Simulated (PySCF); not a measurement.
**Basis-set dependence of population analyses: `CO[Si@@H](O)[SeH]`**

Species: CH₆O₂SeSi.
Atom-mapped SMILES: `[CH3:1][O:2][Si@@H:3]([OH:4])[SeH:5]` (hydrogens: H6, H7, H8 on C1; H9 on Si3; H10 on O4; H11 on Se5)

PBE0 throughout (PySCF), one geometry, spherical d and f functions. Isolated species at its PBE0-D3(BJ)/def2-SVP geometry (one conformer only). The calculation is non-relativistic, for selenium too. Atoms taken as equivalent share a column and are averaged. The first 7 of 9 kinds of atom are listed.

Mulliken charges (e):

```json
{"basis": "pcSseg-0", "functions": "77", "C1": "-0.299", "O2": "-0.857", "Si3": "+1.209", "O4": "-0.812", "Se5": "-0.364", "H6/H7/H8": "+0.227", "H9": "-0.081"}
{"basis": "6-31G*", "functions": "104", "C1": "-0.269", "O2": "-0.559", "Si3": "+0.877", "O4": "-0.708", "Se5": "-0.372", "H6/H7/H8": "+0.179", "H9": "-0.079"}
{"basis": "cc-pVDZ", "functions": "117", "C1": "+0.077", "O2": "-0.416", "Si3": "+0.576", "O4": "-0.329", "Se5": "-0.246", "H6/H7/H8": "+0.048", "H9": "-0.066"}
{"basis": "def2-SVP", "functions": "122", "C1": "+0.130", "O2": "-0.502", "Si3": "+0.736", "O4": "-0.386", "Se5": "-0.307", "H6/H7/H8": "+0.046", "H9": "-0.087"}
{"basis": "aug-cc-pVDZ", "functions": "186", "C1": "+0.908", "O2": "-0.849", "Si3": "+1.054", "O4": "-0.659", "Se5": "-0.436", "H6/H7/H8": "-0.215", "H9": "+0.311"}
{"basis": "def2-TZVP", "functions": "214", "C1": "-0.217", "O2": "-0.321", "Si3": "+0.533", "O4": "-0.511", "Se5": "-0.305", "H6/H7/H8": "+0.127", "H9": "-0.029"}
{"basis": "cc-pVTZ", "functions": "251", "C1": "-0.094", "O2": "-0.295", "Si3": "+0.472", "O4": "-0.336", "Se5": "-0.236", "H6/H7/H8": "+0.086", "H9": "-0.038"}
```

IAO charges (e):

| basis | functions | C1 | O2 | Si3 | O4 | Se5 | H6/H7/H8 | H9 |
| --- | --- | --- | --- | --- | --- | --- | --- | --- |
| pcSseg-0 | 77 | -0.215 | -0.595 | +1.040 | -0.711 | -0.258 | +0.142 | -0.112 |
| 6-31G* | 104 | -0.194 | -0.636 | +1.179 | -0.761 | -0.284 | +0.137 | -0.147 |
| cc-pVDZ | 117 | -0.191 | -0.630 | +1.164 | -0.758 | -0.278 | +0.136 | -0.148 |
| def2-SVP | 122 | -0.184 | -0.629 | +1.176 | -0.756 | -0.277 | +0.133 | -0.155 |
| aug-cc-pVDZ | 186 | -0.200 | -0.642 | +1.177 | -0.780 | -0.284 | +0.141 | -0.145 |
| def2-TZVP | 214 | -0.199 | -0.654 | +1.223 | -0.791 | -0.288 | +0.141 | -0.159 |
| cc-pVTZ | 251 | -0.201 | -0.649 | +1.210 | -0.786 | -0.287 | +0.141 | -0.155 |

Hirshfeld charges (e):

| basis | functions | C1 | O2 | Si3 | O4 | Se5 | H6/H7/H8 | H9 |
| --- | --- | --- | --- | --- | --- | --- | --- | --- |
| pcSseg-0 | 77 | -0.023 | -0.252 | +0.453 | -0.317 | -0.116 | +0.039 | -0.075 |
| 6-31G* | 104 | -0.012 | -0.236 | +0.388 | -0.294 | -0.140 | +0.042 | -0.066 |
| cc-pVDZ | 117 | -0.031 | -0.218 | +0.397 | -0.289 | -0.113 | +0.040 | -0.075 |
| def2-SVP | 122 | -0.032 | -0.224 | +0.405 | -0.294 | -0.112 | +0.041 | -0.077 |
| aug-cc-pVDZ | 186 | -0.042 | -0.240 | +0.421 | -0.306 | -0.094 | +0.043 | -0.069 |
| def2-TZVP | 214 | -0.037 | -0.234 | +0.407 | -0.303 | -0.102 | +0.043 | -0.071 |
| cc-pVTZ | 251 | -0.038 | -0.229 | +0.408 | -0.299 | -0.104 | +0.043 | -0.072 |

Some averages cover members that differ in this geometry, most widely: H6/H7/H8, Mulliken in aug-cc-pVDZ -0.292 to -0.175; H6/H7/H8, IAO in pcSseg-0 +0.131 to +0.161; H6/H7/H8, Mulliken in cc-pVTZ +0.076 to +0.105 e.

Which scheme is steadiest as the basis changes?

Largest range over the bases for any column: Hirshfeld 0.06 e, IAO 0.18 e, Mulliken 1.21 e. Hirshfeld charges move least and Mulliken charges most, counted in e.

How much do the charges still move between the two largest bases, def2-TZVP and cc-pVTZ?

At most, over all atoms: Mulliken 0.174 e, IAO 0.013 e, Hirshfeld 0.005 e.

What do the same runs give for the total energy, the frontier levels and the dipole moment?

| basis | energy (Eh) | HOMO (eV) | LUMO (eV) | μ (D) |
| --- | --- | --- | --- | --- |
| pcSseg-0 | -2879.1545 | -7.40 | 0.25 | 0.94 |
| 6-31G* | -2882.3679 | -7.07 | 0.48 | 0.60 |
| cc-pVDZ | -2882.6662 | -7.03 | 0.31 | 0.54 |
| def2-SVP | -2882.1657 | -7.06 | 0.30 | 0.64 |
| aug-cc-pVDZ | -2882.6924 | -7.19 | -0.42 | 0.73 |
| def2-TZVP | -2882.8010 | -7.19 | 0.03 | 0.71 |
| cc-pVTZ | -2882.8362 | -7.18 | 0.05 | 0.64 |

The dipole is fixed by the density alone, so its range of 0.40 D shows that the density itself changes with the basis, not only its division among atoms.

Wall time of the runs with 11 atoms in the input: PBE0/pcSseg-0 NMR shielding, 12 s; PBE0/6-31G* NMR shielding, 19 s; PBE0/def2-SVP NMR shielding, 21 s; PBE0/cc-pVDZ NMR shielding, 23 s; PBE0/aug-cc-pVDZ NMR shielding, 44 s; PBE0/def2-TZVP NMR shielding, 50 s; PBE0/cc-pVTZ NMR shielding, 69 s. They ran on one thread of Arm Neoverse N1. The times give a sense of scale, and aren't a controlled comparison. The hosts were shared, so the times are rough.
